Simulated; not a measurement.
Exchange energies: the exact (Fock) value of the Kohn-Sham orbitals and density-functional approximations, as 100 (|E| - |E exact|)/|E exact|, negative where the magnitude is too small. Species: Tb4+ [Xe] 4f7; As [Ar] 3d10 4s2 4p3; Lr2+ [Rn] 5f14 7s1. Method: non-relativistic Kohn-Sham, r2SCAN, spin-polarised, spherical densities, point nucleus; meta-GGA in the generalised Kohn-Sham scheme; computed with a radial shooting solver on a logarithmic mesh with Libxc functionals. Every spin shell is full or empty, so the densities are truly spherical. Functionals are evaluated on that one density, not self-consistently.

[
 {"functional": "exact (hartree)", "Tb4+": "-241.446", "As": "-81.4371", "Lr2+": "-519.571"},
 {"functional": "LDA", "Tb4+": "-4.22", "As": "-5.64", "Lr2+": "-3.37"},
 {"functional": "B88", "Tb4+": "+0.12", "As": "+0.17", "Lr2+": "+0.07"},
 {"functional": "PW91", "Tb4+": "+0.09", "As": "+0.12", "Lr2+": "+0.06"},
 {"functional": "PW86", "Tb4+": "-0.23", "As": "+0.20", "Lr2+": "-0.45"},
 {"functional": "OPTX", "Tb4+": "+1.65", "As": "+0.90", "Lr2+": "+2.21"},
 {"functional": "WC", "Tb4+": "-0.66", "As": "-0.91", "Lr2+": "-0.54"},
 {"functional": "AM05", "Tb4+": "-3.96", "As": "-5.15", "Lr2+": "-3.21"},
 {"functional": "r2SCAN", "Tb4+": "-0.09", "As": "+0.07", "Lr2+": "-0.22"},
 {"functional": "MS2", "Tb4+": "-0.58", "As": "-0.31", "Lr2+": "-0.66"},
 {"functional": "Tao-Mo", "Tb4+": "-0.76", "As": "-0.53", "Lr2+": "-0.81"},
 {"functional": "MVS", "Tb4+": "+0.12", "As": "+0.11", "Lr2+": "+0.05"}
]

Cost: 3 timed runs behind this needed 0.2 to 0.38 s of wall time each, on one thread (processor not recorded).
